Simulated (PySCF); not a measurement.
CH$_{2}$NO (SMILES [NH]C=O), doublet, geometry from GFN2-xTB.

PySCF was given this input:
```python
from pyscf import gto, scf, cc

mol = gto.Mole()
mol.atom = '''
    N     0.85986699   -0.69343707   -0.05411226
    C    -0.35523167   -0.27922787    0.06401295
    O    -0.54050716    0.94259611   -0.00329871
    H     1.58424477    0.00217596   -0.19394028
    H    -1.14786635   -1.01351809    0.21503810
'''
mol.basis = 'def2-sv(p)'
mol.spin = 1
mol.verbose = 4
mol.build()

mf = scf.UHF(mol)
mf.kernel()

mycc = cc.CCSD(mf)
mycc.level_shift = 0.2
mycc.kernel()
et = mycc.ccsd_t()
print('E(CCSD(T)) = %.10f' % (mycc.e_tot + et))
mf.analyze()
```

Task: What does this run give for the nuclear repulsion energy, number of basis functions, coupled-cluster correlation energy (without the perturbative part), SCF-reference <S^2>?

Result: 
The nuclear repulsion energy is 65.5472 Eh and the number of basis functions is 46. The coupled-cluster correlation energy (without the perturbative part) comes out as -0.4727 Eh and the SCF-reference <S^2> is 0.768.

These values belong to the state on which the SCF converged, which isn't shown to be the lowest.

Task: Roughly what does it cost on one core?

Result: very roughly 11 core-seconds.
